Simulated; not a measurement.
Results of a calculation; reference values are marked as such.
All-electron atom: Pa LXXII in [Ar] 3d2.

Level of theory: non-relativistic Kohn-Sham, TPSS, spin-polarised, spherical densities, point nucleus; open shells are filled with parallel spins first (spin-orbit coupling, left out, can overturn this in heavy ions); meta-GGA in the generalised Kohn-Sham scheme; relativity is left out, which matters for an element this heavy (a radial shooting solver on a logarithmic mesh with Libxc functionals).

Energy parts (hartree):
| part | energy |
|---|---|
| total | -19301.0733 |
| kinetic | 19300.0558 |
| electron-nucleus | -40385.5732 |
| Hartree | 2001.3788 |
| exchange-correlation | -216.9347 |

Orbitals (lengths in bohr, moments of r in powers of bohr; r(max) is where P^2 peaks):
\begin{tabular}{lrrrrrr}
orbital & occ. & eigenvalue (hartree) & <1/r> & r(max) & <r> & <r^4> \\ \hline
1s up & 1 & -3818.297 & 90.46 & 0.01103 & 0.01661 & 3.421e-07 \\
1s down & 1 & -3818.294 & 90.46 & 0.01103 & 0.01661 & 3.421e-07 \\
2s up & 1 & -826.0985 & 21.62 & 0.05947 & 0.06900 & 0.00005142 \\
2s down & 1 & -825.5103 & 21.63 & 0.05945 & 0.06897 & 0.00005135 \\
2p up & 3 & -807.2891 & 21.61 & 0.04604 & 0.05820 & 0.00003180 \\
2p down & 3 & -806.8557 & 21.62 & 0.04602 & 0.05817 & 0.00003173 \\
3s up & 1 & -332.8396 & 9.053 & 0.1555 & 0.1632 & 0.001324 \\
3s down & 1 & -332.3279 & 9.038 & 0.1555 & 0.1634 & 0.001328 \\
3p up & 3 & -325.0781 & 9.006 & 0.1451 & 0.1538 & 0.001115 \\
3p down & 3 & -324.4801 & 8.991 & 0.1452 & 0.1540 & 0.001120 \\
3d up & 2 & -312.5545 & 8.909 & 0.1119 & 0.1320 & 0.0006591 \\
3d down & 0 & -311.7303 & 8.900 & 0.1120 & 0.1321 & 0.0006632 \\
\end{tabular}

The highest occupied level is 3d up at -8505.0 eV. The density falls to 0.001 e/bohr^3 at r = 0.50 bohr. The spin density at the nucleus is -8.73 e/bohr^3 (1s -0.85, 2s -34.22, 3s 26.35).

Timing: the run behind this took 0.13 s of wall time on one thread (processor not recorded).
